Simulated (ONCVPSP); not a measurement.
## PW91 ONCV dataset for dysprosium (Dy), scalar-relativistic all-electron reference.

* Element: dysprosium (Dy)
* Generator: ONCVPSP 4.0.1
* Type: optimised norm-conserving Vanderbilt (ONCV)
* Functional: PW91
* Relativity: scalar-relativistic
* Frozen core: [Kr] 4d10 5s2
* Valence charge: 18
* Reference configuration: 4f9 5p6 5d1 6s2
* Partial waves: 6s: rc 2.60 bohr, ncon 5, nbas 8, qcut 2.7 1/bohr, 3 projectors, debl 2.9 Ha; 5p: rc 1.60 bohr, ncon 3, nbas 6, qcut 4.6 1/bohr, 2 projectors, debl 3.4 Ha; 5d: rc 2.50 bohr, ncon 4, nbas 8, qcut 3.7 1/bohr, 2 projectors, debl 0.9 Ha; 4f: rc 0.95 bohr, ncon 4, nbas 9, qcut 14.8 1/bohr, 2 projectors, debl 2.2 Ha
* Local potential: polynomial inside 0.70 bohr (lpopt 1, dvloc0 3 Ha)
* Core correction: none

All-electron outer shells of the reference configuration (PW91, scalar-relativistic, ld1.x):

| shell | level (eV) | outermost node (bohr) | outermost maximum (bohr) |
| --- | --- | --- | --- |
| 5s | -52.88 | 0.63 | 1.14 |
| 5p | -28.55 | 0.67 | 1.30 |
| 4f | -9.24 | – | 0.53 |
| 6s | -4.31 | 1.54 | 3.27 |
| 5d | -2.36 | 0.76 | 1.91 |

Is a potential produced?

No. ONCVPSP 4.0.1 stopped with "optimize: ERROR ps0norm > uunorm, code will stop": the continuity conditions at rc already need more norm inside rc than the all-electron wave has, so norm conservation cannot be met. It happened in the s channel.

Run time: the ONCVPSP run behind this lasted 0.58 s of wall time on one thread (processor not recorded).
